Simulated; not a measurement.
The numbers below are computed, except where a source is named.
Species: Mo I. Configuration: [Kr] 4d5 5s1 (the NIST ground configuration). Level of theory: scalar-relativistic Kohn-Sham, BLYP, spin-polarised, spherical densities, point nucleus; open shells are filled with parallel spins first (spin-orbit coupling, left out, can overturn this in heavy ions) (a radial shooting solver on a logarithmic mesh with Libxc functionals).

Normalised radial functions P(r) = r R(r), r in bohr:

```
   r/bohr * 4s down, o 5s up (the largest magnitude, 1.03, reaches the edge; | marks zero, & curves that meet)
  0.00185                             o *
  0.00285                             |o*
 0.004425                             |o *
 0.006871                             |o  *
  0.01058                             | o  *
  0.01643                             | o   *
  0.02552                             | o  *
  0.03931                             o *
  0.06103                        *   o|
  0.09476                   *      o  |
    0.146                       *   o |
   0.2266                             |  o    *
   0.3519                             |   o          *
   0.5421                         * o |
   0.8417  *                   o      |
    1.307      *                     o|
    2.013                     *       |           o
    3.126                            *|               o
    4.853                             *        o
    7.475                             *  o
    11.61                             &
```

4s down: eigenvalue -62.117 eV, 3 radial nodes at r = 0.0445, 0.179, 0.513 bohr, <r> = 1.10 bohr, 90 % of the charge inside 1.61 bohr. 5s up: eigenvalue -4.397 eV, 4 radial nodes at r = 0.0445, 0.179, 0.499, 1.34 bohr, <r> = 3.49 bohr, 90 % of the charge inside 5.24 bohr.

Timing: the calculation behind this needed 0.21 s (wall time) on one thread (processor not recorded).
